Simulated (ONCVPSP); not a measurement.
Building the ONCV potential for Cm (LDA (Perdew-Zunger), fully relativistic).

Input for ONCVPSP 4.0.1:

```
# ATOM AND REFERENCE CONFIGURATION
# atsym  z   nc   nv     iexc    psfile
  Cm 96.00   13    4        3      upf
#
#   n    l    f
    1    0    2.00
    2    0    2.00
    2    1    6.00
    3    0    2.00
    3    1    6.00
    3    2   10.00
    4    0    2.00
    4    1    6.00
    4    2   10.00
    4    3   14.00
    5    0    2.00
    5    1    6.00
    5    2   10.00
    5    3    8.00
    6    0    2.00
    6    1    6.00
    7    0    2.00
#
# PSEUDOPOTENTIAL AND OPTIMIZATION
# lmax
    3
#
#   l,   rc,      ep,       ncon, nbas, qcut
    0    1.90    0.00    4    7    6.60
    1    1.95    0.00    5    9    4.50
    2    1.80    0.04    3    6    6.00
    3    1.50    0.00    4    8    9.30
#
# LOCAL POTENTIAL
# lloc, lpopt,  rc(5),   dvloc0
    3    5    1.50    0.00
#
# VANDERBILT-KLEINMAN-BYLANDER PROJECTORs
# l, nproj, debl
    0    2    2.20
    1    1    0.60
    2    2    0.40
    3    0    0.70
#
# MODEL CORE CHARGE
# icmod, fcfact, rcfact
    3    3.00    1.70
#
# LOG DERIVATIVE ANALYSIS
# epsh1, epsh2, depsh
   -3.00    5.00    0.02
#
# OUTPUT GRID
# rlmax, drl
    6.00    0.01
#
# TEST CONFIGURATIONS
# ncnf
    4
# nvcnf
#   n    l    f
    5
    5    3    7.00
    6    0    2.00
    6    1    6.00
    7    0    2.00
    6    2    1.00
#
    5
    5    3    7.00
    6    0    2.00
    6    1    6.00
    7    0    1.00
    6    2    1.00
#
    5
    5    3    7.00
    6    0    2.00
    6    1    6.00
    7    0    0.00
    6    2    1.00
#
    4
    5    3    7.00
    6    0    2.00
    6    1    6.00
    7    0    2.00
#
```

Command:

```bash
oncvpspr.x < Cm.dat > Cm.out
```

Resulting log (shortened: citation, most of the input echo, consistency checks and plot data are left out):

```
ONCVPSP  (Optimized Norm-Conservinng Vanderbilt PSeudopotential)
relativistic version 4.0.1

#   n    l    f        energy (Ha)
    1    0    2.00    -4.7239275D+03
    2    0    2.00    -8.9674251D+02
    2    1    6.00    -6.9156117D+02    -8.6574342D+02
    3    0    2.00    -2.2937722D+02
    3    1    6.00    -1.7473120D+02    -2.1531566D+02
    3    2   10.00    -1.4486283D+02    -1.5288832D+02
    4    0    2.00    -5.9818573D+01
    4    1    6.00    -4.2598628D+01    -5.3416370D+01
    4    2   10.00    -3.0580080D+01    -3.2537829D+01
    4    3   14.00    -1.6789580D+01    -1.7318268D+01
    5    0    2.00    -1.3510173D+01
    5    1    6.00    -8.2323398D+00    -1.0941857D+01
    5    2   10.00    -4.0934419D+00    -4.4960832D+00
    5    3    8.00    -9.4181720D-02    -1.4204880D-01
    6    0    2.00    -1.9332864D+00
    6    1    6.00    -7.6663664D-01    -1.1863005D+00
    7    0    2.00    -1.5147712D-01

Reference configufation results
  iterations    33
  all-electron total energy (Ha)   -3.13510319D+04

Begin loop to  construct optimized pseudo wave functions
and semi-local pseudopoentials for all angular momenta

Calculating optimized projector #   1

 for l=   0

    Fraction of norm inside rc  0.889169
    Optimizing pswf for qcut=   6.61 a_B^-1,  ecut=  21.85 Ha
    Residual kinetic energy error=  2.87D-06 Ha
 ERROR pspot:  first pseudo wave function has node,          program will stop
 ERROR pspot: try changing psp parameters for this l
```

The run stopped because the optimised pseudo-wave of the first projector has a node, so the radial equation cannot be inverted for a potential.

The run took about 0.5 s on one core of a shared server CPU.
